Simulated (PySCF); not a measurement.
PySCF input for C₈H₄N₂OS₂, SMILES c1nnc(-c2cc3sccc3s2)o1, HF/def2-SVP. The structure is a stationary point at PBE0-D3(BJ)/def2-SVP. This is a generated structure with no PubChem entry under its InChIKey; it may be hypothetical. One conformer was computed; it need not be the lowest.

```python
import numpy as np
from pyscf import gto, scf, dft, lo
from pyscf.data import radii
from pyscf.prop.polarizability import rks as pol

mol = gto.M(
    atom='''
    C     0.32689900    4.16394848   -0.00000000
    N    -0.96027492    4.14402026   -0.00000000
    N    -1.33087774    2.82520112    0.00000000
    C    -0.23059446    2.13400432    0.00000000
    C    -0.07638965    0.70282436    0.00000000
    C    -1.10420363   -0.21429671    0.00000000
    C    -0.59817100   -1.53423597    0.00000000
    S    -1.29342636   -3.11635741   -0.00000000
    C     0.27755208   -3.84156772   -0.00000000
    C     1.30345643   -2.93417709   -0.00000000
    C     0.79815909   -1.60627438    0.00000000
    S     1.50519902   -0.03301658    0.00000000
    O     0.86333250    2.92736076   -0.00000000
    H     0.99686995    5.02001350    0.00000000
    H    -2.15224688    0.08351331    0.00000000
    H     0.36071016   -4.92800042   -0.00000000
    H     2.35746577   -3.21033005   -0.00000001
    ''',
    basis='def2-SVP',
    charge=0,
    spin=0,
    symmetry=True,
    max_memory=1600,
    verbose=4,
)
mf = scf.RHF(mol).density_fit(auxbasis='def2-universal-jkfit')
mf.conv_tol = 1e-10
mf.max_cycle = 100
mf.kernel()
mf.analyze()

# [left out here: the lines that compute and print the populations, bond orders and multipoles]
```

Program output:

```
PySCF version 2.14.0

[INPUT] verbose = 4
[INPUT] num. atoms = 17
[INPUT] num. electrons = 106
[INPUT] charge = 0
[INPUT] spin (= nelec alpha-beta = 2S) = 0
[INPUT] symmetry True subgroup None
[INPUT] Mole.unit = angstrom
[INPUT] Symbol           X                Y                Z      unit          X                Y                Z       unit  Magmom
[INPUT]  1 C      0.326899000000   4.163948480000   0.000000000000 AA    0.617749580394   7.868722223999   0.000000000000 Bohr   0.0
[INPUT]  2 N     -0.960274920000   4.144020260000   0.000000000000 AA   -1.814656603089   7.831063346049   0.000000000000 Bohr   0.0
[INPUT]  3 N     -1.330877740000   2.825201120000   0.000000000000 AA   -2.514994433880   5.338856363614   0.000000000000 Bohr   0.0
[INPUT]  4 C     -0.230594460000   2.134004320000   0.000000000000 AA   -0.435760375242   4.032683713439   0.000000000000 Bohr   0.0
[INPUT]  5 C     -0.076389650000   0.702824360000   0.000000000000 AA   -0.144355517251   1.328145554073   0.000000000000 Bohr   0.0
[INPUT]  6 C     -1.104203630000  -0.214296710000   0.000000000000 AA   -2.086642446451  -0.404962091295   0.000000000000 Bohr   0.0
[INPUT]  7 C     -0.598171000000  -1.534235970000   0.000000000000 AA   -1.130379365657  -2.899285793756   0.000000000000 Bohr   0.0
[INPUT]  8 S     -1.293426360000  -3.116357410000   0.000000000000 AA   -2.444221582693  -5.889062011159   0.000000000000 Bohr   0.0
[INPUT]  9 C      0.277552080000  -3.841567720000   0.000000000000 AA    0.524497416503  -7.259510879770   0.000000000000 Bohr   0.0
[INPUT] 10 C      1.303456430000  -2.934177090000   0.000000000000 AA    2.463175668003  -5.544791101073   0.000000000000 Bohr   0.0
[INPUT] 11 C      0.798159090000  -1.606274380000   0.000000000000 AA    1.508302083932  -3.035418659106   0.000000000000 Bohr   0.0
[INPUT] 12 S      1.505199020000  -0.033016580000   0.000000000000 AA    2.844413910764  -0.062392293770   0.000000000000 Bohr   0.0
[INPUT] 13 O      0.863332500000   2.927360760000   0.000000000000 AA    1.631461979436   5.531910104199   0.000000000000 Bohr   0.0
[INPUT] 14 H      0.996869950000   5.020013500000   0.000000000000 AA    1.883811187309   9.486450656619   0.000000000000 Bohr   0.0
[INPUT] 15 H     -2.152246880000   0.083513310000   0.000000000000 AA   -4.067157155650   0.157817283656   0.000000000000 Bohr   0.0
[INPUT] 16 H      0.360710160000  -4.928000420000   0.000000000000 AA    0.681643412748  -9.312571135542   0.000000000000 Bohr   0.0
[INPUT] 17 H      2.357465770000  -3.210330050000  -0.000000010000 AA    4.454964653337  -6.066644563961  -0.000000018897 Bohr   0.0

nuclear repulsion = 912.232338118937
point group symmetry = Cs
symmetry origin: [ 1.78276059e-09 -3.56552230e-10 -1.78276049e-10]
symmetry axis x: [ 1.00000000e+00  1.71755314e-11 -1.89990418e-10]
symmetry axis y: [ 1.71755314e-11 -1.00000000e+00 -4.20070548e-11]
symmetry axis z: [-1.89990418e-10  4.20067467e-11 -1.00000000e+00]
num. orbitals of irrep A' = 152
num. orbitals of irrep A" = 58
number of shells = 94
number of NR pGTOs = 364
number of NR cGTOs = 210
basis = def2-SVP
ecp = {}


[settings echo left out]
init E= -1287.73228406288
HOMO (A") = -0.165247050126388  LUMO (A") = -0.00551411051540818  gap/eV = 4.34655
cycle= 1 E= -1283.17287180678  delta_E= 4.56  |g|= 0.836  |ddm|= 5.36
HOMO (A") = -0.352673703587315  LUMO (A") = -0.00979347315527379  gap/eV = 9.33025
cycle= 2 E= -1283.35136901426  delta_E= -0.178  |g|= 0.424  |ddm|= 1.48
HOMO (A") = -0.296804820448297  LUMO (A") = 0.0488734363483574  gap/eV = 9.40638
cycle= 3 E= -1283.39230483628  delta_E= -0.0409  |g|= 0.121  |ddm|= 0.698
HOMO (A") = -0.301252779184701  LUMO (A") = 0.049546698302517  gap/eV = 9.54574
cycle= 4 E= -1283.39732373643  delta_E= -0.00502  |g|= 0.0477  |ddm|= 0.231
HOMO (A") = -0.303552338085358  LUMO (A") = 0.0497652521590024  gap/eV = 9.61426
cycle= 5 E= -1283.39799948612  delta_E= -0.000676  |g|= 0.0125  |ddm|= 0.0821
HOMO (A") = -0.303618460600893  LUMO (A") = 0.0498518019356378  gap/eV = 9.61842
cycle= 6 E= -1283.39808246355  delta_E= -8.3e-05  |g|= 0.00604  |ddm|= 0.0256
HOMO (A") = -0.30377921962991  LUMO (A") = 0.0501478021494153  gap/eV = 9.63084
cycle= 7 E= -1283.3981049702  delta_E= -2.25e-05  |g|= 0.00185  |ddm|= 0.0157
HOMO (A") = -0.303720327880706  LUMO (A") = 0.0503579358665953  gap/eV = 9.63496
cycle= 8 E= -1283.39810800151  delta_E= -3.03e-06  |g|= 0.000798  |ddm|= 0.006
HOMO (A") = -0.303781429507173  LUMO (A") = 0.0503398587464421  gap/eV = 9.63613
cycle= 9 E= -1283.39810835143  delta_E= -3.5e-07  |g|= 0.000248  |ddm|= 0.00214
HOMO (A") = -0.303791424932417  LUMO (A") = 0.0503369748597313  gap/eV = 9.63632
cycle= 10 E= -1283.3981083935  delta_E= -4.21e-08  |g|= 8.23e-05  |ddm|= 0.000707
HOMO (A") = -0.303790895465357  LUMO (A") = 0.0503411262889784  gap/eV = 9.63642
cycle= 11 E= -1283.39810839944  delta_E= -5.95e-09  |g|= 4.06e-05  |ddm|= 0.00029
HOMO (A") = -0.303793488326229  LUMO (A") = 0.0503389705082871  gap/eV = 9.63644
[...]
pop of  5 C 3dxz          0.00117
pop of  5 C 3dx2-y2       0.00181
pop of  6 C 1s            1.99997
pop of  6 C 2s            0.97165
pop of  6 C 3s            0.00560
pop of  6 C 2px           1.01472
pop of  6 C 2py           1.01453
pop of  6 C 2pz           1.10173
pop of  6 C 3px           0.00401
pop of  6 C 3py           0.00302
pop of  6 C 3pz           0.00602
pop of  6 C 3dxy          0.00239
pop of  6 C 3dyz          0.00132
pop of  6 C 3dz^2         0.00241
pop of  6 C 3dxz          0.00104
pop of  6 C 3dx2-y2       0.00265
pop of  7 S 1s            2.00000
pop of  7 S 2s            1.99998
pop of  7 S 3s            1.64082
pop of  7 S 4s            0.00544
pop of  7 S 2px           1.99997
pop of  7 S 2py           1.99996
pop of  7 S 2pz           2.00000
pop of  7 S 3px           1.33643
pop of  7 S 3py           0.98494
pop of  7 S 3pz           1.74513
pop of  7 S 4px           0.00398
pop of  7 S 4py           0.01028
pop of  7 S 4pz           0.00129
pop of  7 S 3dxy          0.01075
pop of  7 S 3dyz          0.00649
pop of  7 S 3dz^2         0.00736
pop of  7 S 3dxz          0.00425
pop of  7 S 3dx2-y2       0.01040
pop of  8 C 1s            1.99997
pop of  8 C 2s            1.01580
pop of  8 C 3s            0.00466
pop of  8 C 2px           0.97649
pop of  8 C 2py           1.10438
pop of  8 C 2pz           1.05934
pop of  8 C 3px           0.00604
pop of  8 C 3py           0.00437
pop of  8 C 3pz           0.00762
pop of  8 C 3dxy          0.00336
pop of  8 C 3dyz          0.00094
pop of  8 C 3dz^2         0.00233
pop of  8 C 3dxz          0.00142
pop of  8 C 3dx2-y2       0.00255
pop of  9 C 1s            1.99996
pop of  9 C 2s            0.95563
pop of  9 C 3s            0.00514
pop of  9 C 2px           1.08841
pop of  9 C 2py           1.00112
pop of  9 C 2pz           1.04622
pop of  9 C 3px           0.00509
pop of  9 C 3py           0.00733
pop of  9 C 3pz           0.00463
pop of  9 C 3dxy          0.00225
pop of  9 C 3dyz          0.00092
pop of  9 C 3dz^2         0.00188
pop of  9 C 3dxz          0.00110
pop of  9 C 3dx2-y2       0.00186
pop of  10 C 1s           1.99997
pop of  10 C 2s           0.97725
pop of  10 C 3s           0.00556
pop of  10 C 2px          1.02065
pop of  10 C 2py          1.01775
pop of  10 C 2pz          1.06237
pop of  10 C 3px          0.00395
pop of  10 C 3py          0.00293
pop of  10 C 3pz          0.00569
pop of  10 C 3dxy         0.00242
pop of  10 C 3dyz         0.00145
pop of  10 C 3dz^2        0.00247
pop of  10 C 3dxz         0.00112
pop of  10 C 3dx2-y2      0.00264
pop of  11 S 1s           2.00000
pop of  11 S 2s           1.99998
pop of  11 S 3s           1.64563
pop of  11 S 4s           0.00577
pop of  11 S 2px          1.99997
pop of  11 S 2py          1.99996
pop of  11 S 2pz          2.00000
pop of  11 S 3px          1.32067
pop of  11 S 3py          0.98457
pop of  11 S 3pz          1.75135
pop of  11 S 4px          0.00399
pop of  11 S 4py          0.01065
pop of  11 S 4pz          0.00138
pop of  11 S 3dxy         0.01168
pop of  11 S 3dyz         0.00666
pop of  11 S 3dz^2        0.00761
pop of  11 S 3dxz         0.00422
pop of  11 S 3dx2-y2      0.00935
pop of  12 O 1s           1.99997
pop of  12 O 2s           1.57396
pop of  12 O 3s           0.00322
pop of  12 O 2px          1.66854
pop of  12 O 2py          1.33311
pop of  12 O 2pz          1.73742
pop of  12 O 3px          0.00242
pop of  12 O 3py          0.00480
pop of  12 O 3pz          0.00238
pop of  12 O 3dxy         0.00331
pop of  12 O 3dyz         0.00046
pop of  12 O 3dz^2        0.00213
pop of  12 O 3dxz         0.00172
pop of  12 O 3dx2-y2      0.00171
pop of  13 H 1s           0.84589
pop of  13 H 2s           0.01506
pop of  13 H 2px          0.00105
pop of  13 H 2py          0.00191
pop of  13 H 2pz          0.00016
pop of  14 H 1s           0.85444
pop of  14 H 2s           0.01252
pop of  14 H 2px          0.00193
pop of  14 H 2py          0.00048
pop of  14 H 2pz          0.00014
pop of  15 H 1s           0.86352
pop of  15 H 2s           0.01130
pop of  15 H 2px          0.00018
pop of  15 H 2py          0.00206
pop of  15 H 2pz          0.00023
pop of  16 H 1s           0.87446
pop of  16 H 2s           0.01055
pop of  16 H 2px          0.00187
pop of  16 H 2py          0.00032
pop of  16 H 2pz          0.00021
 [note: PySCF takes these on meta-Lowdin orbitals]
 ** Mulliken atomic charges  **
charge of    0C =      0.23062
charge of    1N =     -0.20277
charge of    2N =     -0.24808
charge of    3C =      0.34330
charge of    4C =     -0.14066
charge of    5C =     -0.06999
charge of    6C =     -0.13106
charge of    7S =      0.23255
charge of    8C =     -0.18927
charge of    9C =     -0.12156
charge of   10C =     -0.10623
charge of   11S =      0.23657
charge of   12O =     -0.33515
charge of   13H =      0.13592
charge of   14H =      0.13049
charge of   15H =      0.12272
charge of   16H =      0.11259
Dipole moment(X, Y, Z, Debye):  3.10551, -2.49368, -0.00000
Mulliken charges [ 0.3134 -0.1887 -0.2347  0.4221 -0.2675  0.0404 -0.1189  0.1285 -0.0904
 -0.0243 -0.0953  0.2023 -0.4176  0.0904  0.0843  0.0935  0.0626] spin [0. 0. 0. 0. 0. 0. 0. 0. 0. 0. 0. 0. 0. 0. 0. 0. 0.]
lowdin charges [ 0.1155 -0.1053 -0.137   0.0866 -0.2147 -0.0026 -0.2173  0.4015 -0.1536
 -0.0723 -0.1938  0.4212 -0.0846  0.0361  0.0502  0.0321  0.0378] spin [0. 0. 0. 0. 0. 0. 0. 0. 0. 0. 0. 0. 0. 0. 0. 0. 0.]
meta_lowdin charges [ 0.2306 -0.2028 -0.2481  0.3433 -0.1407 -0.07   -0.1311  0.2325 -0.1893
 -0.1216 -0.1062  0.2366 -0.3351  0.1359  0.1305  0.1227  0.1126] spin [0. 0. 0. 0. 0. 0. 0. 0. 0. 0. 0. 0. 0. 0. 0. 0. 0.]
IAO charges [ 0.2118 -0.2205 -0.2632  0.3583 -0.1849 -0.1115 -0.174   0.3147 -0.2643
 -0.1656 -0.1489  0.3201 -0.3371  0.1775  0.1725  0.1622  0.153 ] spin [0. 0. 0. 0. 0. 0. 0. 0. 0. 0. 0. 0. 0. 0. 0. 0. 0.]
bond order C1-N2: Mayer 1.803, Wiberg (Lowdin) 1.966
bond order C1-N3: Mayer -0.006, Wiberg (Lowdin) 0.123
bond order N2-N3: Mayer 1.102, Wiberg (Lowdin) 1.299
bond order C1-C4: Mayer 0.032, Wiberg (Lowdin) 0.157
bond order N2-C4: Mayer 0.004, Wiberg (Lowdin) 0.117
bond order N3-C4: Mayer 1.776, Wiberg (Lowdin) 1.857
bond order C4-C5: Mayer 1.100, Wiberg (Lowdin) 1.139
bond order C5-C6: Mayer 1.651, Wiberg (Lowdin) 1.603
bond order C5-C7: Mayer -0.010, Wiberg (Lowdin) 0.104
bond order C6-C7: Mayer 1.268, Wiberg (Lowdin) 1.282
bond order C7-S8: Mayer 1.053, Wiberg (Lowdin) 1.232
bond order C7-C9: Mayer 0.031, Wiberg (Lowdin) 0.125
bond order S8-C9: Mayer 1.139, Wiberg (Lowdin) 1.275
bond order S8-C10: Mayer 0.041, Wiberg (Lowdin) 0.141
bond order C9-C10: Mayer 1.667, Wiberg (Lowdin) 1.711
bond order C5-C11: Mayer 0.048, Wiberg (Lowdin) 0.125
bond order C7-C11: Mayer 1.489, Wiberg (Lowdin) 1.456
bond order S8-C11: Mayer 0.044, Wiberg (Lowdin) 0.120
bond order C9-C11: Mayer -0.023, Wiberg (Lowdin) 0.100
bond order C10-C11: Mayer 1.234, Wiberg (Lowdin) 1.258
bond order C5-S12: Mayer 1.090, Wiberg (Lowdin) 1.208
bond order C6-S12: Mayer 0.082, Wiberg (Lowdin) 0.143
bond order C7-S12: Mayer 0.028, Wiberg (Lowdin) 0.112
bond order C11-S12: Mayer 1.078, Wiberg (Lowdin) 1.247
bond order C1-O13: Mayer 1.034, Wiberg (Lowdin) 1.263
bond order N2-O13: Mayer 0.022, Wiberg (Lowdin) 0.116
bond order N3-O13: Mayer -0.002, Wiberg (Lowdin) 0.106
bond order C4-O13: Mayer 1.069, Wiberg (Lowdin) 1.256
bond order C1-H14: Mayer 0.995, Wiberg (Lowdin) 0.963
bond order C6-H15: Mayer 1.000, Wiberg (Lowdin) 0.932
bond order C9-H16: Mayer 0.973, Wiberg (Lowdin) 0.967
bond order C10-H17: Mayer 1.002, Wiberg (Lowdin) 0.940
dipole / D [ 3.1055 -2.4937 -0.    ] traceless quadrupole (Buckingham) / D A [[-3.7976 14.6301 -0.    ]
 [14.6301 11.5584  0.    ]
 [-0.      0.     -7.7608]]
ESP charges [ 0.1933 -0.3296 -0.5159  1.2836 -0.8304  0.0168  0.0146 -0.0042 -0.216
 -0.4969  0.3847 -0.0055 -0.3594  0.1721  0.1668  0.2513  0.2747]
Isotropic polarizability 125.889857226
Polarizability anisotropy 128.670496503
```

The run converged.
